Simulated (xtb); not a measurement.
xtb input:

```bash
xtb mol.xyz --gfn 1 --opt tight --chrg 0 --uhf 2
```
mol.xyz:
```
2

Pt    -0.00000000    -0.00000000    -0.16157079
O      0.00000000     0.00000000     1.57531520
```

**Question.** Which total energy does the run end on?

**Answer.** -8.87173 Eh (GFN1-xTB).
